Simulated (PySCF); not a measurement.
## How the method moves the HOMO and LUMO of `N#C/C=[N]\[GeH2][PH2]`

C2H5GeN2P.
Numbering: `[N:1]#[C:2]/[CH:3]=[N:4]\[GeH2:5][PH2:6]` (hydrogens: H7 on C3; H8, H9 on Ge5; H10, H11 on P6)

Cartesian coordinates in Å at the PBE0-D3(BJ)/def2-SVP level; atoms count from 1:
```xyz
11
C2H5GeN2P angstrom
N      0.8767   -2.7201   -0.7377
C      1.3342   -1.7298   -0.3456
C      1.9168   -0.4743    0.1075
N      1.2892    0.5987    0.3287
Ge    -0.5569    0.8786    0.1446
P     -1.8383   -1.0095    0.6083
H      3.0140   -0.5175    0.2376
H     -0.8713    1.9516    1.1968
H     -0.7169    1.4527   -1.2749
H     -1.9402   -1.4221   -0.7526
H     -3.0299   -0.2176    0.5595
```

Basis pcSseg-1 throughout (PySCF), one geometry. The structure is a single PBE0-D3(BJ)/def2-SVP conformer in the gas phase; no vibrational or solvent corrections. The calculation is non-relativistic, for germanium too.

How do the orbital energies, the gap and the dipole change with the method?

| method | kind | HOMO (eV) | LUMO (eV) | gap (eV) | μ (D) | SCF cycles |
| --- | --- | --- | --- | --- | --- | --- |
| BLYP | GGA | -6.21 | -3.20 | 3.01 | 1.77 | 14 |
| B97-D | GGA | -6.37 | -3.29 | 3.08 | 1.80 | 14 |
| PBE | GGA | -6.37 | -3.37 | 3.00 | 1.85 | 14 |
| OPBE | GGA | -6.39 | -3.29 | 3.09 | 1.90 | 14 |
| BP86 | GGA | -6.50 | -3.49 | 3.01 | 1.85 | 14 |
| KT3 | GGA | -6.50 | -3.29 | 3.21 | 1.80 | 14 |
| LDA | LDA | -6.50 | -3.63 | 2.88 | 1.95 | 14 |
| KT2 | GGA | -6.52 | -3.33 | 3.19 | 1.84 | 14 |
| B3LYP | global hybrid | -7.41 | -2.59 | 4.82 | 1.83 | 13 |
| B97-2 | global hybrid | -7.42 | -2.45 | 4.97 | 1.88 | 13 |
| PBE0 | global hybrid | -7.67 | -2.39 | 5.27 | 1.91 | 13 |
| mPW1PW91 | global hybrid | -7.70 | -2.41 | 5.29 | 1.90 | 13 |
| BHandHLYP | global hybrid | -8.70 | -1.23 | 7.48 | 1.88 | 13 |
| CAM-B3LYP | range-separated hybrid | -8.91 | -1.18 | 7.73 | 1.88 | 13 |
| wB97X-D | range-separated hybrid | -9.48 | -0.60 | 8.88 | 1.95 | 14 |
| LC-wPBE | range-separated hybrid | -10.26 | -0.06 | 10.20 | 1.97 | 14 |
| HF | Hartree–Fock | -10.28 | 1.59 | 11.87 | 1.95 | 14 |

The HOMO spans 4.08 eV, from BLYP down to HF, and the gap runs from 2.88 eV (LDA) to 11.87 eV (HF). Over the methods BLYP (0 %), B97-D (0 %), PBE (0 %), OPBE (0 %), BP86 (0 %), KT3 (0 %), LDA (0 %), KT2 (0 %), B3LYP (20 %), B97-2 (21 %), PBE0 (25 %), mPW1PW91 (25 %), BHandHLYP (50 %), HF (100 %), a straight line through the gap against the share of exact exchange rises by 0.88 eV for each 10 % (correlation coefficient 0.999). The dipole ranges from 1.77 D (BLYP) to 1.97 D (LC-wPBE). This basis has no diffuse functions.

Run times: 17 timed runs behind this (inputs of 11 atoms) took 11 to 29 s of wall time each (median 22 s), on one thread of Arm Neoverse V1. For example: HF/pcSseg-1 NMR shielding, 11 s; mPW1PW91/pcSseg-1 NMR shielding, 15 s; LDA/pcSseg-1 NMR shielding, 20 s; BLYP/pcSseg-1 NMR shielding, 23 s; OPBE/pcSseg-1 NMR shielding, 23 s; LC-wPBE/pcSseg-1 NMR shielding, 29 s. This isn't a like-for-like benchmark. The hosts were shared with other jobs.
